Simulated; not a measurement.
Sg I, configuration [Rn] 5f14 6d4 7s2 (the NIST ground configuration).

All-electron calculation, scalar-relativistic Kohn-Sham, PBEsol, spin-polarised, spherical densities, finite nucleus; open shells are filled with parallel spins first (spin-orbit coupling, left out, can overturn this in heavy ions); Fermi nuclear charge, rms radius 5.97 fm (estimated from 0.836 A^(1/3) + 0.57 fm). Program: a radial shooting solver on a logarithmic mesh with Libxc functionals.

Energy parts (hartree):
| part | energy |
|---|---|
| total | -40445.3730 |
| kinetic | 51230.1133 |
| electron-nucleus | -105745.4260 |
| Hartree | 14675.2203 |
| exchange-correlation | -605.2806 |

Orbitals (lengths in bohr, moments of r in powers of bohr):
| orbital | occ. | eigenvalue (hartree) | <r> |
|---|---|---|---|
| 1s down | 1 | -6087.488 | 0.01087 |
| 1s up | 1 | -6087.488 | 0.01087 |
| 2s up | 1 | -1206.643 | 0.04560 |
| 2s down | 1 | -1206.640 | 0.04560 |
| 2p up | 3 | -940.7388 | 0.04466 |
| 2p down | 3 | -940.7364 | 0.04466 |
| 3s up | 1 | -318.0690 | 0.1184 |
| 3s down | 1 | -318.0682 | 0.1184 |
| 3p up | 3 | -246.4678 | 0.1263 |
| 3p down | 3 | -246.4670 | 0.1263 |
| 3d up | 5 | -197.6825 | 0.1159 |
| 3d down | 5 | -197.6808 | 0.1159 |
| 4s up | 1 | -87.71295 | 0.2531 |
| 4s down | 1 | -87.71087 | 0.2531 |
| 4p up | 3 | -64.47842 | 0.2797 |
| 4p down | 3 | -64.47649 | 0.2797 |
| 4d up | 5 | -45.89184 | 0.2887 |
| 4d down | 5 | -45.88954 | 0.2887 |
| 4f up | 7 | -27.83970 | 0.2762 |
| 4f down | 7 | -27.83757 | 0.2762 |
| 5s up | 1 | -21.25867 | 0.5058 |
| 5s down | 1 | -21.25377 | 0.5058 |
| 5p up | 3 | -13.65535 | 0.5793 |
| 5p down | 3 | -13.65117 | 0.5793 |
| 5d up | 5 | -7.08740 | 0.6617 |
| 5d down | 5 | -7.08318 | 0.6615 |
| 6s up | 1 | -3.33097 | 1.083 |
| 6s down | 1 | -3.30409 | 1.078 |
| 6p up | 3 | -1.49814 | 1.377 |
| 6p down | 3 | -1.44335 | 1.364 |
| 5f up | 7 | -1.08557 | 0.8661 |
| 5f down | 7 | -1.07176 | 0.8596 |
| 7s up | 1 | -0.27569 | 2.937 |
| 7s down | 1 | -0.20878 | 3.095 |
| 6d up | 4 | -0.16240 | 2.319 |
| 6d down | 0 | -0.08673 | 2.466 |

The highest occupied level is 6d up at -4.419 eV. The density falls to 0.001 e/bohr^3 at r = 4.78 bohr.

Run time: the run behind this took 0.5 s (wall time) on one thread (processor not recorded).
